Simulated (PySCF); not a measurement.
Molecule: SMILES [CH3][GeH]([CH3])[CH3], C₃H₁₀Ge.

Molfile (atoms numbered from 1):
```
C3H10Ge
     RDKit          3D

 14 13  0  0  0  0  0  0  0  0999 V2000
   -0.1991    1.7791   -0.4733 C   0  0  0  0  0  0  0  0  0  0  0  0
    0.0833    0.1061    0.4999 Ge  0  0  0  0  0  4  0  0  0  0  0  0
    1.6446   -0.8255   -0.2222 C   0  0  0  0  0  0  0  0  0  0  0  0
   -1.5028   -1.0279    0.3413 C   0  0  0  0  0  0  0  0  0  0  0  0
    0.6775    2.4372   -0.3807 H   0  0  0  0  0  0  0  0  0  0  0  0
   -0.3671    1.5761   -1.5418 H   0  0  0  0  0  0  0  0  0  0  0  0
   -1.0760    2.3158   -0.0820 H   0  0  0  0  0  0  0  0  0  0  0  0
    0.3306    0.4260    1.9947 H   0  0  0  0  0  0  0  0  0  0  0  0
    1.8560   -1.7388    0.3533 H   0  0  0  0  0  0  0  0  0  0  0  0
    1.4679   -1.1111   -1.2703 H   0  0  0  0  0  0  0  0  0  0  0  0
    2.5353   -0.1809   -0.1855 H   0  0  0  0  0  0  0  0  0  0  0  0
   -1.6997   -1.2626   -0.7157 H   0  0  0  0  0  0  0  0  0  0  0  0
   -2.3877   -0.5204    0.7529 H   0  0  0  0  0  0  0  0  0  0  0  0
   -1.3641   -1.9741    0.8851 H   0  0  0  0  0  0  0  0  0  0  0  0
  1  2  1  0
  2  3  1  0
  2  4  1  0
  1  5  1  0
  1  6  1  0
  1  7  1  0
  2  8  1  0
  3  9  1  0
  3 10  1  0
  3 11  1  0
  4 12  1  0
  4 13  1  0
  4 14  1  0
M  END
```

Geometry PBE0-D3(BJ)/def2-SVP throughout; GIAO in PySCF, gas phase, one conformer, non-relativistic; equivalent atoms averaged; basis pcSseg-1.

Question: How do the absolute shieldings σ depend on the functional? (ppm; last column core-seconds on shared hosts with different chips, so compare them loosely; the GGAs took longer than the global hybrids here, which isn't the general rule, and the cause wasn't traced)

Answer: 
| functional | kind | C1/C3/C4 | Ge2 | H8 | H5/H6/H7/H9/H10/H11/H12/H13/H14 | core-s |
| --- | --- | --- | --- | --- | --- | --- |
| HF | Hartree–Fock | 195.4 | 1547.6 | 27.88 | 31.59 | 11 |
| LDA | LDA | 182.8 | 1295.0 | 26.21 | 30.64 | 23 |
| PBE | GGA | 181.7 | 1322.8 | 26.88 | 31.02 | 29 |
| BLYP | GGA | 176.4 | 1296.9 | 27.11 | 31.15 | 31 |
| BP86 | GGA | 181.1 | 1316.0 | 26.92 | 31.06 | 29 |
| OPBE | GGA | 186.6 | 1346.5 | 27.04 | 31.06 | 29 |
| KT2 | GGA | 185.3 | 1385.8 | 26.88 | 31.00 | 30 |
| KT3 | GGA | 183.8 | 1377.2 | 27.25 | 31.15 | 29 |
| B97-D | GGA | 179.7 | 1318.8 | 27.15 | 31.18 | 29 |
| B3LYP | global hybrid | 181.2 | 1352.0 | 27.23 | 31.20 | 23 |
| PBE0 | global hybrid | 187.0 | 1388.9 | 27.09 | 31.11 | 14 |
| mPW1PW91 | global hybrid | 185.9 | 1382.5 | 27.16 | 31.15 | 22 |
| WP04 | global hybrid | 172.8 | 1331.8 | 27.93 | 31.37 | 13 |
| B97-2 | global hybrid | 185.6 | 1379.0 | 27.25 | 31.20 | 13 |
| BHandHLYP | global hybrid | 187.1 | 1430.0 | 27.44 | 31.29 | 13 |
| CAM-B3LYP | range-separated hybrid | 185.3 | 1375.1 | 27.19 | 31.17 | 17 |
| wB97X-D | range-separated hybrid | 187.4 | 1389.9 | 27.25 | 31.24 | 17 |
| LC-wPBE | range-separated hybrid | 192.1 | 1399.7 | 27.25 | 31.19 | 23 |

Question: Which nucleus moves most, in ppm?

Answer: Ge2 (germanium bonded to 3 C, H): from 1295.0 ppm with LDA to 1547.6 ppm with HF. The smallest spread is 0.95 ppm, at H5/H6/H7/H9/H10/H11/H12/H13/H14. Proton shifts span only some 12 ppm, so a few tenths of a ppm matter as much there as several ppm in carbon.

Relativistic effects, spin–orbit coupling among them, are left out; they matter for Ge and for the light atoms bonded to it.

Hardware for the timed runs behind this: one thread of Arm Neoverse N1 (where recorded). Some machines were shared with other jobs.
